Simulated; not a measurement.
`C[SiH2][AlH][OH]` + `C[SeH]` → `C[Se][AlH][OH]` + `C[SiH3]`  (cleavage of the Al–Si bond)

Program: an electronic-structure code. Geometries: PBE0-D4/def2-TZVP. ΔE: electronic, gas phase. CBS: MP2 limit from def2 TZ/QZ plus the TZ coupled-cluster correction, frozen cores. This one scheme is used for every species. For Se outer-core shells are correlated without core-valence functions, which leaves a few kJ/mol of doubt a bond. Scalar relativity is left out up to krypton. Each species was taken in one conformer, which may not be the lowest.

| species | CCSD/CBS(def2) energy (Eh) |
| --- | --- |
| `C[SiH2][AlH][OH]` | -648.56465 |
| `C[SeH]` | -2441.13890 |
| `C[Se][AlH][OH]` | -2759.02198 |
| `C[SiH3]` | -330.72785 |

Problem. Work out ΔE.

Solution. ΔE = (-2759.02198) + (-330.72785) − (-648.56465) − (-2441.13890) = -0.04628 Eh = -1.26 eV. CCSD(T)/CBS gives -1.26 eV.

Largest T1 diagnostic among the species: 0.012.

From PBE to PBE0 (25 % exact exchange), in def2-TZVPP and without D4, ΔE moves by −0.06 eV.

Wall times of runs on species here (6 to 11 atoms): PBE0-D4/def2-TZVPP single point (4 runs), 0.7 to 3.2 s each; CCSD(T)/def2-TZVPP single point (4 runs), 3.9 s to 3.8 min each. They ran on 2 to 4 threads of Arm Neoverse V2 or Intel Xeon Platinum 8488C (where recorded). Some hosts were shared, and the program was a development build.
